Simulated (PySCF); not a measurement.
Members of one family of related compounds. Computed with PySCF 2.14.0, density-fitted response routines, TDDFT CAM-B3LYP/def2-SVPD, vertical, gas phase, core orbitals frozen in the response. Geometries: GFN2-xTB; one conformer of each isolated species. Triplets are in the Tamm–Dancoff approximation. 'Strongest' means the level of largest summed f among the lowest 8 singlets; it needn't be the same kind of state in each.

Question: Rank by computed lowest singlet excitation energy, highest first.
A. `C=C(C)[SiH]1N[SiH2]N1`
B. `N1[SiH](N[SiH2]1)O`
C. `CN(C)[SiH]1N[SiH2]N1`
D. `C#C[SiH]1N[SiH2]N1`
E. `O=C(O)[SiH]1N[SiH2]N1`

Answer: B (5.99 eV), C (5.82 eV), A (5.52 eV), D (5.36 eV), E (4.62 eV).

```json
{"SMILES": "O[SiH]1N[SiH2]N1", "S1 (eV)": "5.99", "f (strongest)": "0.03", "first f ≥ 0.01 (nm)": "207", "α (au)": "64.2", "HOMO (eV)": "-8.51", "S1 mainly": "H→L (96%)"}
{"SMILES": "CN(C)[SiH]1N[SiH2]N1", "S1 (eV)": "5.82", "f (strongest)": "0.06", "first f ≥ 0.01 (nm)": "213", "α (au)": "93.7", "HOMO (eV)": "-7.75", "S1 mainly": "H-1→L (48%)"}
{"SMILES": "C=C(C)[SiH]1N[SiH2]N1", "S1 (eV)": "5.52", "f (strongest)": "0.34", "first f ≥ 0.01 (nm)": "225", "α (au)": "97.5", "HOMO (eV)": "-8.33", "S1 mainly": "H→L (93%)"}
{"SMILES": "C#C[SiH]1N[SiH2]N1", "S1 (eV)": "5.36", "f (strongest)": "0.03", "first f ≥ 0.01 (nm)": "231", "α (au)": "81.9", "HOMO (eV)": "-8.42", "S1 mainly": "H→L (96%)"}
{"SMILES": "O=C(O)[SiH]1N[SiH2]N1", "S1 (eV)": "4.62", "f (strongest)": "0.05", "first f ≥ 0.01 (nm)": "240", "α (au)": "79.5", "HOMO (eV)": "-8.69", "S1 mainly": "H-1→L (68%)"}
```

H and L stand for HOMO and LUMO.

Mean S1 by what the SMILES shows (count): single bonds only 5.90 eV (2); a double or triple bond but no aromatic ring 5.17 eV (3).

Timing: 5 timed runs behind this (TDDFT CAM-B3LYP/def2-SVPD; inputs of 11 to 18 atoms) took 28 s to 2 min of wall time each (median 49 s), on one thread of Arm Neoverse N1 or Intel Xeon (where recorded). Some hosts were shared, so the times are rough.
